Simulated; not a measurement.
Computed with an electronic-structure code on PBE0-D4/def2-TZVP structures; ΔE is electronic, products minus reactants. CBS: MP2 limit from def2 TZ/QZ plus the TZ coupled-cluster correction, frozen cores. def2 core potentials past Kr. For Ga, I, Sn outer-core shells are correlated without core-valence functions, which leaves a few kJ/mol of doubt a bond. Scalar relativity is left out up to krypton. Each species was taken in one conformer, which may not be the lowest.

`[F][Ga]([F])[I]` + `O=C=[N][SnH3]` → `O=C=[N][Ga]([F])[F]` + `[SnH3][I]`  (redistribution)

`[F][Ga]([F])[I]`:

Z-matrix (Å, degrees):
```
Ga
F 1 1.734
I 1 2.432 2 122.6
F 1 1.734 2 114.8 3 180.0
```

`O=C=[N][SnH3]`:

Cartesian coordinates in Å:
```
O 2.945 0.763 -0.040
C 1.818 0.582 -0.291
N 0.673 0.428 -0.613
Sn -1.059 -0.317 0.118
H -2.230 0.845 -0.280
H -1.294 -1.793 -0.691
H -0.854 -0.508 1.797
```

`O=C=[N][Ga]([F])[F]`:

Cartesian coordinates in Å:
```
O -0.560 2.679 0.676
C -0.553 1.596 0.261
N -0.619 0.489 -0.211
Ga 0.284 -1.065 -0.229
F 1.762 -1.294 0.641
F -0.313 -2.405 -1.137
```

`[SnH3][I]`:

Z-matrix (Å, degrees):
```
Sn
I 1 2.684
H 1 1.701 2 107.0
H 1 1.701 2 107.0 3 -120.0
H 1 1.701 2 107.0 3 120.0
```

```json
{"species": "`[F][Ga]([F])[I]`", "CCSD(T)/def2-SVP energy (Eh)": "-2419.21774"}
{"species": "`O=C=[N][SnH3]`", "CCSD(T)/def2-SVP energy (Eh)": "-382.76018"}
{"species": "`O=C=[N][Ga]([F])[F]`", "CCSD(T)/def2-SVP energy (Eh)": "-2289.94565"}
{"species": "`[SnH3][I]`", "CCSD(T)/def2-SVP energy (Eh)": "-512.03833"}
```

Q: Work out ΔE.

A: ΔE = (-2289.94565) + (-512.03833) − (-2419.21774) − (-382.76018) = -0.00606 Eh = -0.16 eV. CCSD(T)/CBS gives -0.12 eV.

Largest T1 diagnostic among the species: 0.016.

From PBE to PBE0 (25 % exact exchange), in def2-TZVPP and without D4, ΔE moves by −0.04 eV. At CCSD(T), def2-SVP lies −0.04 eV from the extrapolated value and def2-TZVPP +0.05 eV.

Wall-clock times of runs on species here (4 to 7 atoms): PBE0-D4/def2-TZVPP single point (4 runs), 1.1 to 2.2 s each; CCSD(T)/def2-SVP single point (4 runs), 1.3 to 7 s each; PBE0-D4/def2-TZVP relaxation (4 runs), 6 to 29 s each; CCSD(T)/def2-TZVPP single point (4 runs), 16 s to 2.2 min each; PBE0-D4/def2-TZVP vibrational analysis (4 runs), 23 to 89 s each. They ran on 4 threads of Arm Neoverse V1 or Arm Neoverse V2 (where recorded). Some hosts were shared with other jobs. The program was a development build.
